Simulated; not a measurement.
Th88+, configuration 1s1.75 2s0.25 (fractional occupations, a model configuration).

Method: scalar-relativistic Kohn-Sham, Wu-Cohen GGA, spin-polarised, spherical densities, finite nucleus; open shells are filled with parallel spins first (spin-orbit coupling, left out, can overturn this in heavy ions); Fermi nuclear charge, rms radius 5.7848 fm; computed with a radial shooting solver on a logarithmic mesh with Libxc functionals.

Energy parts (hartree):
| part | energy |
|---|---|
| total | -8312.0258 |
| kinetic | 10932.0571 |
| electron-nucleus | -19300.2025 |
| Hartree | 115.1826 |
| exchange-correlation | -59.0631 |

Orbitals (lengths in bohr, moments of r in powers of bohr):
\begin{tabular}{lrrr}
orbital & occ. & eigenvalue (hartree) & <r^2> \\ \hline
1s up & 1 & -4529.831 & 0.0002751 \\
1s down & 0.75 & -4525.971 & 0.0002753 \\
2s up & 0.25 & -1155.892 & 0.003815 \\
2s down & 0 & -1153.187 & 0.003814 \\
2p up & 0 & -1041.365 & 0.003255 \\
2p down & 0 & -1038.976 & 0.003253 \\
3s up & 0 & -494.2594 & 0.02026 \\
\end{tabular}

The highest occupied level is 2s up at -31453 eV. The electron density at the nucleus is 4.315e+06 e/bohr^3 (large components only). The spin density at the nucleus is 703943 e/bohr^3 (1s 604370, 2s 99574). The density falls to 0.001 e/bohr^3 at r = 0.21 bohr. Summed over all electrons, <r^2> = 0.001435 bohr^2, which gives a Langevin (diamagnetic) susceptibility term of -0.00114 x 10^-6 cm^3/mol. Spin moment in Bohr magnetons: 0.5.

Run time: the calculation behind this took 0.06 s (wall time) on one thread (processor not recorded).
